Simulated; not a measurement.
Valence configurations of Ra I (all share [Rn]). Method: scalar-relativistic Kohn-Sham, PBE, spin-polarised, spherical densities, finite nucleus; open shells are filled with parallel spins first (spin-orbit coupling, left out, can overturn this in heavy ions); Fermi nuclear charge, rms radius 5.7211 fm; computed with a radial shooting solver on a logarithmic mesh with Libxc functionals. Energies are relative to 7s2; eigenvalues in eV for spin up.

| valence | E (eV) | moment (Bohr magnetons) | e(5f) | e(6d) | e(7p) | e(7s) |
|---|---|---|---|---|---|---|
| 7s2 | 0.000 | 0 | - | - | - | -3.280 |
| 6d0.5 7s1.5 | 0.878 | 1 | - | -1.372 | - | -3.377 |
| 6d1 7s1 | 1.556 | 2 | - | -1.376 | - | -3.414 |
| 6d1.5 7s0.5 | 2.571 | 2 | - | -1.296 | - | -3.324 |
| 5f1 7s1 | 4.215 | 2 | -0.408 | - | - | -5.678 |
| 7p2 | 4.411 | 2 | - | - | -2.336 | - |

NIST lists [Rn] 7s2 as the ground configuration; this level of theory agrees among the configurations tried. The energies are those of spherical high-spin densities, not of single terms. No valid solution was reached for [Rn] 5f0.5 7s1.5.

Cost: 7 timed runs behind this (1 unconverged or failed) lasted 0.25 to 2.5 s of wall time each (median 0.26 s), on one thread (processor not recorded).
